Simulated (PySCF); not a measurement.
Computed IR spectrum (relative IR intensity) of a molecule C5H6O2. Geometry optimised at PBE-D3(BJ)/def2-SVP. The values are those of a single conformer. All values below come from PBE-D3(BJ)/def2-SVP in PySCF. No scaling factor is applied to the harmonic values.

```tsv
ν (cm⁻¹)	relative intensity
441	13
472	9.9
830	3.2
879	14
930	5.8
956	6.3
968	21
1023	3.4
1051	28
1117	9.2
1181	3.3
1209	2.7
1289	17
1370	3.6
1663	2.6
1793	100
2776	52
2971	6.0
2994	7.2
3042	3.2
3065	3.4
```

Problem. Which molecule gave these data?
A. O=CCC1=COC1
B. O=C1CCC(=O)C1
C. C=C=COCC=O
D. O=C[C@@H]1CCC1=O

Solution. A, O=CCC1=COC1
